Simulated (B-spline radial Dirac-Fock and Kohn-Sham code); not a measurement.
# Photoemission from At at 1000 eV, detector at θ = 54.7°, φ = 180°

System: the At atom in the configuration 1s2 2s2 2p6 3s2 3p6 3d10 4s2 4p6 4d10 4f14 5s2 5p6 5d10 6s2 6p5. The computed values come from an atomic code on a B-spline grid: Dirac-Hartree-Slater photoionisation with a Latter tail; cross sections with all multipoles, angular parameters from the dipole term and its interference with E2. Thresholds are tabulated edges, those marked * orbital energies of the model. For linearly polarised light dσ/dΩ = σ/(4π) [1 + β P₂(cos θ) + (δ + γ cos²θ) sin θ cos φ], with θ from the polarisation vector and φ the angle between the beam and the projection of the electron momentum on the plane normal to the polarisation. The dipole factor is 1 + βP₂ and the non-dipole term is the rest of the bracket. Open shells are filled statistically over j.

Input file task.json (cfg lists n, l and occupation; rrms is the nuclear radius in fm):

```json
{"items": [{
  "Z": 85,
  "q": 0,
  "cfg": [[1, 0, 2], [2, 0, 2], [2, 1, 6], [3, 0, 2], [3, 1, 6], [3, 2, 10], [4, 0, 2], [4, 1, 6], [4, 2, 10], [4, 3, 14], [5, 0, 2], [5, 1, 6], [5, 2, 10], [6, 0, 2], [6, 1, 5]],
  "A": 210,
  "rrms": 5.5391,
  "do": "xps",
  "hv": [60, 76.9, 80, 87.4, 95.5, 96.3, 100, 180.0, 236.0, 282.0, 300, 320.0, 442.0, 663.0, 840.0, 971.0, 1000, 2040.0, 2280.0, 2540.0, 2890.0, 2910.0, 3060.0, 3350.0, 5030.0, 5450.0, 6000, 7040.0, 8047.8, 12000],
  "edges": {"K": 95730.0, "L1": 17493.0, "L2": 16785.0, "L3": 14214.0, "M1": 4317.0, "M2": 4008.0, "M3": 3426.0, "M4": 2909.0, "M5": 2787.0, "N1": 1042.0, "N2": 886.0, "N3": 740.0, "N4": 533.0, "N5": 507.0, "N6": 210.0, "N7": 210.0, "O1": 195.0, "O2": 148.0, "O3": 115.0}
}]}
```

Launch: `python xray2_run.py task.json out`

| subshell | threshold (eV) | σ (kb) | β | γ | δ | dipole factor | non-dipole term | dσ/dΩ (kb/sr) |
| --- | --- | --- | --- | --- | --- | --- | --- | --- |
| 4p1/2 | 886.0 | 32.7 | -0.09 | -0.29 | 0.194 | 1.000 | -0.080 | 2.40 |
| 4p3/2 | 740.0 | 147 | 0.54 | 0.13 | 0.108 | 1.000 | -0.123 | 10.3 |
| 4d3/2 | 533.0 | 208 | 0.38 | 0.18 | 0.091 | 1.000 | -0.123 | 14.5 |
| 4d5/2 | 507.0 | 326 | 0.68 | 0.22 | 0.066 | 1.001 | -0.113 | 23.0 |
| 4f5/2 | 210.0 | 501 | 0.85 | 0.02 | 0.044 | 1.001 | -0.041 | 38.3 |
| 4f7/2 | 210.0 | 659 | 0.86 | 0.02 | 0.045 | 1.001 | -0.042 | 50.3 |
| 5s | 195.0 | 14.5 | 1.74 | 0.56 | 0.001 | 1.002 | -0.154 | 0.980 |
| 5p1/2 | 148.0 | 12.4 | 1.28 | 0.50 | 0.011 | 1.001 | -0.145 | 0.846 |
| 5p3/2 | 115.0 | 38.9 | 1.25 | 0.32 | 0.011 | 1.001 | -0.097 | 2.80 |
| 5d3/2 | 48.54* | 36.1 | 0.94 | 0.13 | 0.003 | 1.001 | -0.038 | 2.77 |
| 5d5/2 | 44.33* | 53.6 | 1.15 | 0.10 | 0.003 | 1.001 | -0.029 | 4.14 |
| 6s | 22.51* | 2.52 | 1.77 | 0.52 | 0.000 | 1.002 | -0.142 | 0.172 |
| 6p1/2 | 11.51* | 1.32 | 1.37 | 0.48 | 0.003 | 1.001 | -0.133 | 0.0911 |
| 6p3/2 | 8.17* | 3.34 | 1.31 | 0.31 | 0.005 | 1.001 | -0.088 | 0.243 |
